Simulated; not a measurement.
Reactions of FH2InSe, SMILES `[F][InH][SeH]`.

Gas-phase electronic energies from the program, PBE0-D4/def2-TZVP geometries. CCSD(T)/CBS is the MP2 limit (def2-TZVPP, def2-QZVPP) plus CCSD(T) − MP2 in def2-TZVPP, frozen cores. This one scheme is used for every species. DFT in def2-TZVPP. Elements past krypton have def2 core potentials. For Ge, In, Se, Sn outer-core shells are correlated without core-valence functions, which leaves a few kJ/mol of doubt a bond. Scalar relativity is left out up to krypton. One conformer a species, not always the lowest.

| reaction | PBE-D4 (kJ/mol) |
| --- | --- |
| `[F][InH][SeH]` + `[SH][SnH2][SeH]` → `[SeH][SnH2][SeH]` + `[F][InH][SH]` | 2 |
| `[F][InH][SeH]` + `[SeH][SnH3]` → `[SeH][SnH2][SeH]` + `[F][InH2]` | 28 |
| `[F][InH][SeH]` + `C[O][GeH2][OH]` → `[CH3][In]([F])[SeH]` + `[OH][GeH2][OH]` | -88 |
| `[F][InH][SeH]` + `C[SiH](F)Cl` → `C[Si](F)(Cl)[SeH]` + `[F][InH2]` | 42 |
| `[F][InH][SeH]` + `[SiH3]BCl` → `[SiH3]B(Cl)[SeH]` + `[F][InH2]` | 18 |
| `[F][InH][SeH]` + HCl → `[F][InH][Cl]` + H₂Se | 2 |
| `[F][InH][SeH]` + `N[CH](F)[GeH3]` → `NC(F)[SeH]` + `[F][InH][GeH3]` | 71 |
| `[F][InH][SeH]` + GeH₄ → `[F][InH][GeH3]` + H₂Se | 52 |
| `[F][InH][SeH]` + `N#CO[SiH3]` → `N#C[O][InH][F]` + `[SiH3][SeH]` | 71 |
| `[F][InH][SeH]` + `CC(=O)OC(C)C` → `CC(C)[O][InH][F]` + `CC(=O)[SeH]` | 127 |

Give the CCSD(T)/CBS values in the same order. (Best estimate.)

The calculation gave: 1, 30, -95, 51, 29, 0, 84, 59, 80, 131 kJ/mol.

Largest T1 diagnostic: 0.017, for `N#C[O][InH][F]`.

Wall times of runs on species here (2 to 17 atoms): PBE-D4/def2-TZVPP single point (26 runs), 0.25 to 7 s each on 2 to 4 threads, plus one NVIDIA H100 GPU for 2 of the runs; PBE0-D4/def2-TZVP vibrational analysis (22 runs), 1.5 s to 5.4 min each on 2 to 4 threads. They ran on various AMD EPYC, Arm Neoverse and Intel Xeon processors (where recorded). Some hosts and some GPUs were shared, and the program was a development build.
